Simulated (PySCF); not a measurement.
FH3OS2Si, SMILES S[Si](F)(O)S. Atoms are numbered in the order given.

```xyz
8

O     -0.2914    -0.7264     1.7209
Si    -0.2758    -0.1362     0.1634
F     -1.7673    -0.3334    -0.4783
S      1.2356    -1.2445    -0.8471
S      0.0591     1.9650    -0.0574
H     -1.0012    -0.3666     2.2842
H      1.0667    -2.3185    -0.0228
H      1.3173     1.8766     0.4595
```

Coordinates come from a PBE-D3(BJ)/def2-SVP optimisation. The structure was generated by enumeration, and PubChem lists no compound with its InChIKey, so it may never have been made. One conformer was computed; it need not be the lowest.

The numbers are results of PBE/def2-TZVP in PySCF, not measurements.

ESP charges are fitted to the potential on shells at 1.4 to 2.0 van der Waals radii. Atomic charges (e):

```tsv
atom	Löwdin	ESP fit	Mulliken	meta-Löwdin	IAO
O1	-0.11	[?]	-0.46	-0.72	-0.76
Si2	-0.58	[?]	0.61	1.16	1.27
F3	0.01	-0.19	-0.27	-0.48	-0.52
S4	0.18	-0.26	-0.28	-0.28	-0.30
S5	0.16	-0.21	-0.28	-0.29	-0.31
H6	0.19	[?]	0.32	0.36	0.37
H7	0.08	0.23	0.18	0.13	0.13
H8	0.07	0.17	0.18	0.13	0.12
```

Task: Some entries are withheld; supply them. (An estimate is asked for; the answer gives what the named calculation found.)

Result: 
- O1, ESP fit: -0.62
- Si2, ESP fit: 0.44
- H6, ESP fit: 0.44

Computed Mayer and Wiberg (Löwdin basis) orders of the bonds:
```tsv
bond	Mayer	Wiberg
O1–Si2	1.25	1.69
Si2–F3	1.13	1.69
Si2–S4	1.20	1.66
Si2–S5	1.18	1.64
O1–H6	0.87	1.00
S4–H7	0.93	0.99
S5–H8	0.93	1.00
```
